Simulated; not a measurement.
Reactions of `[F][Ge]([F])([SH])[Cl]`.

Program: an electronic-structure code. Geometries: PBE0-D4/def2-TZVP. ΔE: electronic, gas phase. CCSD(T)/CBS adds triple-zeta CCSD(T) − MP2 to the extrapolated MP2 energy (def2 sets, frozen cores). This one scheme is used for every species. For Ge outer-core shells are correlated without core-valence functions, which leaves a few kJ/mol of doubt a bond. Scalar relativity is left out up to krypton. Each species was taken in one conformer, which may not be the lowest.

**Question.** Order these by ΔE at CCSD(T)/CBS, lowest first. (Estimate.)
A. `[F][Ge]([F])([SH])[Cl]` + `C=C(F)C(F)(F)F` → `[F][GeH]([SH])[Cl]` + `F/C=C(\F)C(F)(F)F`
B. `[F][Ge]([F])([SH])[Cl]` + `COB(O)Cl` → `[F][Ge]([F])([Cl])[Cl]` + `COB(O)S`
C. `[F][Ge]([F])([SH])[Cl]` + `[SiH3][GeH]1[CH2][NH]1` → `[F][Ge]([SiH3])([SH])[Cl]` + `[F][GeH]1[CH2][NH]1`
D. `[F][Ge]([F])([SH])[Cl]` + `BN(C)[SiH2]S` → `[F][Ge]([F])([SH])[SH]` + `BN(C)[SiH2]Cl`

**Answer.** D (-0.35 eV), B (+0.09 eV), C (+0.20 eV), A (+1.70 eV).

Largest T1 diagnostic: 0.013, for `[SiH3][GeH]1[CH2][NH]1`.

Wall-clock times of runs on species here: PBE0-D4/def2-TZVP vibrational analysis (8 runs), 36 s to 3.1 min each. They ran on 2 to 8 threads of various Arm Neoverse and Intel Xeon processors (where recorded). Some shared hosts; development build.
